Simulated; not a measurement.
Vertical singlet–triplet gap (eV) of eight compounds of closed-shell metals: PBE beside CAM-B3LYP, computed with an electronic-structure code for isolated molecules in the bases named; differences from unrounded values. The eight are the first of their class met in an unordered collection, after screening for sound electronic states; none was chosen by its value. Functionals give these values as differences of separate SCF runs (ΔSCF), EOM-CCSD as a root; each molecule has one DFT geometry for both levels.

| molecule | basis | CAM-B3LYP | PBE | difference |
|---|---|---|---|---|
| CH5AlS2, SMILES [CH3][Al]([SH])[SH] | def2-SVPD | 5.65 | 4.91 | -0.74 |
| AlClBr2, SMILES [Cl][Al]([Br])[Br] | def2-SVPD | 5.96 | 5.03 | -0.93 |
| Ga(H)(OH)2(NH3) (GaH₆NO₂), SMILES N.[OH][GaH][OH] (of its parts, which are bonded in the computed structure), neutral, multiplicity 1 | def2-SVPD | 6.48 | 5.52 | -0.96 |
| Al(Cl)3(NH3) (AlCl3H3N), SMILES N.[Cl][Al]([Cl])[Cl] (of its parts, which are bonded in the computed structure), neutral, multiplicity 1 | def2-SVPD | 7.34 | 6.13 | -1.21 |
| Ga(Cl)2(SH) (Cl2GaHS), SMILES [SH][Ga]([Cl])[Cl] | def2-SVPD | 5.00 | 4.57 | -0.43 |
| C2H4AlBr, SMILES [AlH]([CH]=C)[Br] | def2-SVPD | 3.95 | 3.97 | 0.02 |
| Ga(H)2(Me)(PH3) (CH₈GaP), SMILES P.[CH3][GaH2] (of its parts, which are bonded in the computed structure), neutral, multiplicity 1 | def2-SVPD | 6.53 | 5.75 | -0.79 |
| C2H7Ga, SMILES [CH3][GaH][CH3] | def2-SVPD | 5.14 | 4.68 | -0.46 |

PBE lies below CAM-B3LYP in 7 and above it in 1 of the eight; the mean signed difference is -0.69 and the largest -1.21 eV.
